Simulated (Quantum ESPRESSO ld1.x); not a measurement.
Cf3+, configuration [Rn] 5f9. Calculated with ld1.x of Quantum ESPRESSO 7.5: scalar-relativistic Kohn-Sham, LDA (Slater exchange, Perdew-Zunger correlation), spin-polarised, spherical densities, point nucleus; open shells are filled with parallel spins first.

Radial electron density D(r) = 4 pi r^2 rho(r):

r (bohr)  D(r) (e/bohr)   spin D(r)
0.001426          47.41  -0.0000635
0.001647          55.43  -0.0000733
0.001902          64.36  -0.0000839
0.002214          74.70  -0.0000955
0.002557          85.22   -0.000107
0.002953          96.18   -0.000117
0.003438          107.9   -0.000127
0.00397           118.5   -0.000135
0.004585          128.1   -0.000140
0.005295          136.1   -0.000142
0.006164          142.0   -0.000141
0.007119          144.6   -0.000138
0.008222          144.2   -0.000137
0.009495          140.8   -0.000142
0.01105           135.2   -0.000165
0.01277           129.7   -0.000214
0.01474           126.1   -0.000304
0.01703           126.8   -0.000452
0.01982           134.1   -0.000685
0.02289           147.6   -0.000986
0.02644           165.2    -0.00135
0.03078           183.5    -0.00176
0.03554           194.6    -0.00199
0.04105           195.3    -0.00162
0.04741           185.2    0.000436
0.05519           168.6     0.00720
0.06374           157.0      0.0233
0.07361           157.7      0.0580
0.08501           170.9       0.126
0.09897           187.3       0.253
0.1143            190.1       0.442
0.132             173.2       0.703
0.1537            143.5        1.02
0.1775            123.8        1.29
0.205             124.1        1.42
0.2367            136.7        1.31
0.2756            140.7       0.899
0.3182            123.0       0.374
0.3675            91.56     0.00993
0.4244            64.28       0.135
0.4941            51.00       0.999
0.5707            48.68        2.39
0.659             46.49        3.89
0.7611            39.99        4.99
0.8861            30.82        5.34
1.023             23.40        4.90
1.182             18.08        3.95
1.376             13.69        2.76
1.589             9.825        1.73
1.835             6.279       0.951
2.119             3.459       0.456
2.467             1.529       0.178
2.849            0.5776      0.0624
3.29             0.1754      0.0185
3.8             0.04183     0.00461
4.424          0.006937    0.000852
5.109         0.0009490    0.000132

D(r) has 4 maxima, at r = 0.00747, 0.0385, 0.109, 0.265 bohr, and minima at 0.0156, 0.0680, 0.189 bohr, inside which lie 1.82, 10.73, 30.15 electrons.

Time and hardware: the calculation behind this took 1.1 s on one thread (processor not recorded).
